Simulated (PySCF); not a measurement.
**ECD: `CC(=O)[C@H]1C[NH2+][C@@H]1C`, [C₆H₁₂NO]+, charge +1**

Molfile (atoms numbered from 1):
```
C6H12NO
     RDKit          3D

 20 20  0  0  0  0  0  0  0  0999 V2000
    2.6950   -0.6681   -0.6634 C   0  0  0  0  0  0  0  0  0  0  0  0
    1.3936   -0.0001   -0.8945 C   0  0  0  0  0  0  0  0  0  0  0  0
    1.0574    0.5549   -1.9144 O   0  0  0  0  0  0  0  0  0  0  0  0
    0.3842   -0.0176    0.2656 C   0  0  1  0  0  0  0  0  0  0  0  0
   -0.1987    1.3984    0.4249 C   0  0  0  0  0  0  0  0  0  0  0  0
   -1.2277    1.0496   -0.5913 N   0  0  0  0  0  0  0  0  0  0  0  0
   -1.0047   -0.4109   -0.2932 C   0  0  2  0  0  0  0  0  0  0  0  0
   -1.9921   -0.9623    0.7056 C   0  0  0  0  0  0  0  0  0  0  0  0
    2.5326   -1.7242   -0.4503 H   0  0  0  0  0  0  0  0  0  0  0  0
    3.1860   -0.2351    0.2071 H   0  0  0  0  0  0  0  0  0  0  0  0
    3.3363   -0.5690   -1.5350 H   0  0  0  0  0  0  0  0  0  0  0  0
    0.7364   -0.5316    1.1541 H   0  0  0  0  0  0  0  0  0  0  0  0
    0.4413    2.2327    0.1409 H   0  0  0  0  0  0  0  0  0  0  0  0
   -0.6413    1.5822    1.4019 H   0  0  0  0  0  0  0  0  0  0  0  0
   -2.1722    1.4339   -0.5039 H   0  0  0  0  0  0  0  0  0  0  0  0
   -0.8194    1.2442   -1.5242 H   0  0  0  0  0  0  0  0  0  0  0  0
   -0.9904   -1.0145   -1.2036 H   0  0  0  0  0  0  0  0  0  0  0  0
   -2.0148   -0.3799    1.6227 H   0  0  0  0  0  0  0  0  0  0  0  0
   -1.7151   -1.9819    0.9613 H   0  0  0  0  0  0  0  0  0  0  0  0
   -2.9915   -0.9899    0.2769 H   0  0  0  0  0  0  0  0  0  0  0  0
  1  2  1  0
  2  3  2  0
  2  4  1  0
  4  5  1  0
  5  6  1  0
  6  7  1  0
  7  8  1  0
  7  4  1  0
  1  9  1  0
  1 10  1  0
  1 11  1  0
  4 12  1  1
  5 13  1  0
  5 14  1  0
  6 15  1  0
  6 16  1  0
  7 17  1  6
  8 18  1  0
  8 19  1  0
  8 20  1  0
M  CHG  1   6   1
M  END
```

Method: TDDFT CAM-B3LYP/def2-SVPD circular dichroism and optical rotation, one conformer, gas phase in PySCF. Geometry: GFN2-xTB.

The molecule is flexible and this is one conformer; a measurement averages over conformers.

(1) What are the CIP labels of the stereocentres?

(2) List the lowest 16 singlet excitations with oscillator and rotatory strengths.

Results:

(1) C4 S, C7 R.

(2) Rotatory strengths R in 10⁻⁴⁰ esu² cm², velocity form and length form (origin at the centre of mass); f in length form.
```
state  E (eV)  λ (nm)       f  R (velocity)  R (length)                                    main
    1    4.59     270   2e-05          +0.6        +0.7                          HOMO→LUMO 0.97
    2    7.54     164   0.029          -6.4        -6.4                        HOMO→LUMO+1 0.76
    3    7.91     157   0.020          +2.6        +2.6      HOMO→LUMO+3 0.61, HOMO→LUMO+2 0.21
    4    8.15     152   0.004          -9.5        -9.2                        HOMO−3→LUMO 0.65
    5    8.22     151   0.003          -3.3        -3.8      HOMO→LUMO+2 0.51, HOMO→LUMO+3 0.18
    6    8.32     149   0.003          +4.2        +4.7                        HOMO→LUMO+4 0.67
    7    8.47     146   0.080         +23.7       +23.7      HOMO−1→LUMO 0.81, HOMO−3→LUMO 0.08
    8    8.88     140   0.143         +44.9       +46.2      HOMO−2→LUMO 0.77, HOMO−6→LUMO 0.09
    9    8.98     138   0.045         -51.5       -52.5      HOMO−4→LUMO 0.42, HOMO−6→LUMO 0.32
   10    9.39     132  0.0004          +3.6        +3.9      HOMO→LUMO+5 0.59, HOMO→LUMO+6 0.23
   11    9.41     132   0.014         -38.1       -38.1  HOMO−1→LUMO+1 0.72, HOMO−2→LUMO+1 0.13
   12    9.51     130   0.016          +5.1        +5.9      HOMO→LUMO+6 0.56, HOMO→LUMO+5 0.15
   13    9.61     129   0.007         +11.3       +10.9      HOMO−4→LUMO 0.17, HOMO−5→LUMO 0.16
   14    9.74     127   0.011         +14.9       +14.9      HOMO→LUMO+8 0.17, HOMO→LUMO+9 0.14
   15    9.88     125   0.015          +0.2        +0.1     HOMO→LUMO+9 0.40, HOMO→LUMO+10 0.16
   16    9.99     124   0.021         -44.4       -44.8  HOMO−1→LUMO+2 0.45, HOMO−1→LUMO+3 0.19
```

Among the states computed, the strongest CD band (largest |R|) is state 9. The largest dissymmetry factor in size, g = 4R/(D+G), with D and G the electric and magnetic dipole strengths, is +0.18 for state 10 (velocity form, f = 0.0003), among bands with |R| over 0.5. The mirror image has the same energies and oscillator strengths and all R with the opposite sign.

The PySCF run behind this (20 atoms in its input) took 2.6 min of wall time on one thread of Arm Neoverse V2, with a peak memory of 1.2 GiB. The host was shared with other jobs.
